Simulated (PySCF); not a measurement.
An unknown is described by computed data only.

Elements present: B, C, F and H. Monoisotopic mass: 120.0358 u.

- Couplings: largest of the computed one-bond spin–spin couplings (means over like bonds): 19F–13C -337.5, 13C–1H +213.3, 13C–1H +176.3, 13C–1H +175.6, 13C–1H +166.3, 13C–13C +132.4, 19F–11B -127.1 (×2), 13C–11B +105.0 Hz [B3LYP/pcJ-1, spin–dipole term left out for some pairs]
- XPS: B1s 199.3, C1s 291.0, C1s 291.1, C1s 291.6, C1s 292.9, F1s 693.1, F1s 693.5 (×2) eV [ΔSCF SCAN, pcX-2 on the ionised atom, pcseg-1 elsewhere, spin-free X2C]
- Triplet: lowest triplet excitation (Tamm–Dancoff): 4.43 eV [TDA wB97X-D/def2-SVPD]
- Rotational structure: rotational constants A, B, C: 2.990, 1.302, 1.124 GHz [PBE0-D3(BJ)/def2-SVP]
- UV, strongest line: among the 10 lowest singlet transitions: S2 at 7.26 eV (171 nm, f = 0.323) [TDDFT wB97X-D/def2-SVPD]
- Valence photoelectron: vertical ionisation energy: 9.82 eV [ΔSCF wB97X-D/def2-SVPD]
- 13C NMR: chemical shifts (computed TMS as zero) by class: 152.7 (1 C), 111.0 (1 C), 11.8 (1 C), 5.1 (1 C) ppm [GIAO PBE/pcSseg-2]
- 1H NMR: chemical shifts (computed TMS as zero) by class: 7.31 (1 H), 1.79 (1 H), 1.75 (1 H), 1.16 (1 H) ppm [GIAO PBE/pcSseg-2]
- UV, first state: lowest singlet excitation: 6.70 eV (185 nm, f = 0.052) [TDDFT wB97X-D/def2-SVPD]

Gas-phase values; electronic properties from PySCF, density fitting. Levels stand in brackets. The structure is a single PBE0-D3(BJ)/def2-SVP conformer in the gas phase; no vibrational or solvent corrections. NMR values are class means; diastereotopic atoms form classes of their own.

Task: Which formula fits the mass and the elements?

Result: C4H4BF3 (calculated 120.0358). No other formula that holds each of these elements comes within 0.0003 u with a fitting electron parity and a possible valence count.

Task: Propose a structure and show how it fits.

Result: Numbering: `[F:1]/[CH:2]=[C:3]1/[CH2:4][C@@H:5]1[B:6]([F:7])[F:8]`. 4 carbons fall into 4 classes; from least to most shielded: vinylic C–F carbon [C2] (152.7 ppm), fully substituted alkene carbon [C3] (111.0 ppm), allylic carbon [C4] (11.8 ppm), ring sp3 carbon bound to boron [C5] (5.1 ppm). Hydrogen classes from least to most shielded: 1 H on a vinylic C–F carbon, C2 (7.31 ppm), 1 H on an allylic carbon, C4 (1.79 ppm), 1 H on an allylic carbon, C4 (1.75 ppm), 1 H on an sp3 carbon bound to boron, C5 (1.16 ppm). The couplings run between: -337.5 Hz, vinyl fluorine [F1] and vinylic C–F carbon [C2]; +213.3 Hz, vinylic C–F carbon [C2] and its hydrogen; +176.3 Hz, allylic carbon [C4] and its hydrogen; +175.6 Hz, allylic carbon [C4] and its hydrogen; +166.3 Hz, sp3 carbon bound to boron [C5] and its hydrogen; +132.4 Hz, vinylic C–F carbon [C2] and fully substituted alkene carbon [C3]; -127.1 Hz, boron-bound fluorine [F7] and three-coordinate boron [B6] (with 1 like pair); +105.0 Hz, sp3 carbon bound to boron [C5] and three-coordinate boron [B6]. The core levels belong to: B1s 199.3 eV, three-coordinate boron [B6]; C1s 291.0 eV, fully substituted alkene carbon [C3]; C1s 291.1 eV, sp3 carbon bound to boron [C5]; C1s 291.6 eV, allylic carbon [C4]; C1s 292.9 eV, vinylic C–F carbon [C2]; F1s 693.1 eV, vinyl fluorine [F1]; F1s 693.5 eV, boron-bound fluorine [F7/F8]. One atom of each topological class was ionised and stands for its class. The hole state at 199.3 eV has ⟨S²⟩ = 0.83 against 0.75, so that value is less sure. The first electron is taken from the HOMO, whose largest Löwdin shares are 0.35 on the fully substituted alkene carbon, 0.31 on the vinylic C–F carbon, 0.15 on the vinyl fluorine and 0.05 on the sp3 carbon bound to boron. The optimised geometry has point group C1 and is an asymmetric top. Structure: `FB([C@H]1C/C1=C/F)F`. The assignments are read from this structure; whether some other isomer fits the data as well wasn't checked. The mirror image fits equally.

Shape of the structure used: `[F:1]/[CH:2]=[C:3]1/[CH2:4][C@@H:5]1[B:6]([F:7])[F:8]`: C4–C5–B6–F7 -27°.

Run times: 5 timed runs behind this (inputs of 12 atoms) took 84 s to 2.3 min of wall time each (median 98 s), on one thread (processor not recorded). For example: B3LYP/pcJ-1 indirect spin-spin coupling, 89 s; TDDFT wB97X-D/def2-SVPD, 98 s; PBE/pcSseg-2 NMR shielding, 1.9 min; PBE0-D3(BJ)/def2-SVP geometry optimisation, 2.3 min. The times give a sense of scale, and aren't a controlled comparison.
